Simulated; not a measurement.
The numbers below are computed, except where a source is named.
All-electron atom: Ge+ in [Ar] 3d10 4s1 4p2 (not the ground configuration). Code: a radial shooting solver on a logarithmic mesh with Libxc functionals. Model: non-relativistic Kohn-Sham, PBE, spin-polarised, spherical densities, point nucleus; open shells are filled with parallel spins first.

Normalised radial functions P(r) = r R(r), r in bohr:

```
   r/bohr * 3p down, o 4s up (the largest magnitude, 1.28, reaches the edge; | marks zero, & curves that meet)
 0.001572                             &
 0.002364                             *o
 0.003555                             *o
 0.005345                             *o
 0.008039                             * o
  0.01209                             |*o
  0.01818                             | *o
  0.02734                             |  o*
  0.04111                             | o    *
  0.06182                             o          *
  0.09297                          o  |             *
   0.1387                        o    |             *
   0.2086                          o  |   *
   0.3136                *            |  o
   0.4717  *                          |       o
   0.7093    *                        |  o
    1.067                *   o        |
    1.604             o            *  |
    2.412                o            *
    3.627                        o    *
    5.455                            o*
    8.203                             &
```

3p down: eigenvalue -124.55 eV, 1 radial node at r = 0.233 bohr, <r> = 0.651 bohr, 90 % of the charge inside 1.000 bohr. 4s up: eigenvalue -21.419 eV, 3 radial nodes at r = 0.0622, 0.254, 0.781 bohr, <r> = 2.03 bohr, 90 % of the charge inside 3.01 bohr.

Run time: the calculation behind this needed 0.21 s of wall time on one thread (processor not recorded).
